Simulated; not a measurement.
Reaction (ligand exchange at the Si–N bond): `BN(C)[SiH2]F` + `C=C(S)S` → `C=C(S)S[SiH2]F` + `BNC`

Isolated molecules relaxed with PBE0-D4/def2-TZVP; ΔE leaves out vibrations. CCSD(T)/CBS is the MP2 limit (def2-TZVPP, def2-QZVPP) plus CCSD(T) − MP2 in def2-TZVPP, frozen cores. Functionals use def2-TZVPP. B3LYP here is the variant with VWN-RPA as its local correlation; programs differ in this. One conformer a species, not always the lowest.

```json
{"level": "PBE0-D4", "ΔE (kcal/mol)": "-4.5", "difference from CCSD(T)/CBS": "-2.1"}
{"level": "B3LYP-D4", "ΔE (kcal/mol)": "-3.2", "difference from CCSD(T)/CBS": "-0.8"}
{"level": "ωB97M-V", "ΔE (kcal/mol)": "-2.7", "difference from CCSD(T)/CBS": "-0.3"}
{"level": "B2PLYP", "ΔE (kcal/mol)": "-2.1", "difference from CCSD(T)/CBS": "0.3"}
{"level": "HF/def2-TZVPP", "ΔE (kcal/mol)": "-0.3", "difference from CCSD(T)/CBS": "2.1"}
{"level": "SCS-MP2/def2-TZVPP", "ΔE (kcal/mol)": "-1.4", "difference from CCSD(T)/CBS": "1.0"}
{"level": "CCSD/def2-TZVPP", "ΔE (kcal/mol)": "-1.2", "difference from CCSD(T)/CBS": "1.2"}
{"level": "SCS-MP2/def2-QZVPP", "ΔE (kcal/mol)": "-1.8", "difference from CCSD(T)/CBS": "0.6"}
{"level": "HF/CBS(def2)", "ΔE (kcal/mol)": "0.0", "difference from CCSD(T)/CBS": "2.4"}
{"level": "CCSD/CBS(def2)", "ΔE (kcal/mol)": "-1.9", "difference from CCSD(T)/CBS": "0.5"}
{"level": "CCSD(T)/CBS", "ΔE (kcal/mol)": "-2.4", "difference from CCSD(T)/CBS": "0"}
```

Largest T1 diagnostic among the species: 0.013.

In def2-TZVPP, CCSD(T) changes the Hartree–Fock value by −1.4 kcal/mol (the triples alone add −0.5 kcal/mol) and MP2 changes it by −1.8 kcal/mol. The D4 term adds −0.8 kcal/mol with B3LYP and −0.5 kcal/mol with PBE0; it sums over pairs of atoms, weighted by their polarisabilities, and B3LYP, whose exchange is more repulsive, gets the larger term.

CCSD(T)/CBS has its own doubt, a few kJ/mol and more with outer-core shells, so smaller differences from it don't rank the levels.

Wall-clock times of runs on species here (8 to 12 atoms): PBE0-D4/def2-TZVPP single point (4 runs), 0.85 to 5.5 s each; B3LYP-D4/def2-TZVPP single point (4 runs), 1.1 to 8.5 s each; wB97M-V/def2-TZVPP single point (4 runs), 3 to 18 s each; MP2/def2-QZVPP single point (4 runs), 4.6 to 45 s each; PBE0-D4/def2-TZVP vibrational analysis (2 runs), 28 s to 2 min each; CCSD(T)/def2-TZVPP single point (4 runs), 10 s to 6.7 min each. They ran on 2 to 4 threads of Arm Neoverse V1 or Arm Neoverse V2. The hosts were shared, and the program was a development build.
